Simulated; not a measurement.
Task: These are the eigenvalues of the occupied orbitals of an atom or ion with whole-number occupations (hartree). Calculated with a radial shooting solver on a logarithmic mesh with Libxc functionals: Dirac Kohn-Sham, exchange-only PBE, spin-unpolarised, spherical densities, finite nucleus; Fermi nuclear charge, rms radius of each element as measured or else 0.836 A^(1/3) + 0.57 fm.

| orbital | eigenvalue |
|---|---|
| 1s1/2 | -5112.030 |
| 2s1/2 | -1095.822 |
| 2p1/2 | -1065.729 |
| 2p3/2 | -871.6456 |
| 3s1/2 | -383.5270 |
| 3p1/2 | -370.0182 |
| 3p3/2 | -322.8271 |
| 3d3/2 | -302.2638 |
| 3d5/2 | -292.9038 |
| 4s1/2 | -186.1547 |
| 4p1/2 | -180.1047 |
| 4p3/2 | -163.7597 |

Which element is it, and in what charge state? The configuration may be excited. Open shells, if any, fill j = l - 1/2 first.

Result: Z = 98, californium, charge +64: Cf64+ in [Ar] 3d10 4s2 4p4. The list shows which subshells hold electrons but not how many an open one holds; the 1s level, -5112 hartree, gives Z - s = 101.1 by -(Z - s)^2/2, which with screening and relativity narrows Z to a few neighbours, and the depths of the outer levels then fix element, charge and occupations together.

Time and hardware: the calculation behind this took 0.09 s of wall time on one thread (processor not recorded).
